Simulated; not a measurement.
Program: an electronic-structure code.

Input file:

```yaml
crystal:
  periodic: [false, false, false]
  atoms:
    - { symbol: Ge, position_ang: [0.260867, -0.020228, 0.226055] }
    - { symbol: H, position_ang: [0.328634, 0.044296, 1.780804] }
    - { symbol: H, position_ang: [1.677874, -0.033036, -0.388774] }
    - { symbol: H, position_ang: [-0.566669, 1.186843, -0.306899] }
    - { symbol: O, position_ang: [-0.455419, -1.581857, -0.321471] }
    - { symbol: H, position_ang: [-1.361386, -1.685519, 0.022784] }
basis:
  gaussian: { orbitals: def2-SVP }
hamiltonian:
  xc: pbe
  dispersion: d4
neb:
  order_check: false
  images: 0
  f_tol: 0.03
  max_iterations: 8
  initial_path: linear
  final_atoms:
    - { symbol: Ge, position_ang: [-0.87512074, 0.10967054, 0.45908112] }
    - { symbol: H, position_ang: [1.52812144, 0.04036854, 1.28629522] }
    - { symbol: H, position_ang: [1.70568994, 0.28982703, 0.57260615] }
    - { symbol: H, position_ang: [-0.21360493, 0.98795518, -0.72734847] }
    - { symbol: O, position_ang: [-0.93807996, -1.39873239, -0.55759725] }
    - { symbol: H, position_ang: [-1.32310476, -2.1185899, -0.02053777] }
```

Run as:

```bash
$ dft run input.yaml --threads 1 --pin off --max-ram 2048MiB --backend cpu --events-out ev --progress --plain --runs-dir out
```

Task: What does the program answer?

Result: The input was rejected before any iteration.

```
Error: invalid value for `neb.images`: must be ≥ 1; got 0
```

Run time: the PBE-D4/def2-SVP path search behind this (6 atoms in its input) lasted 0.02 s of wall time on one thread of Intel Xeon 6975P-C (Granite Rapids). The host was shared with other jobs. The program was a development build.
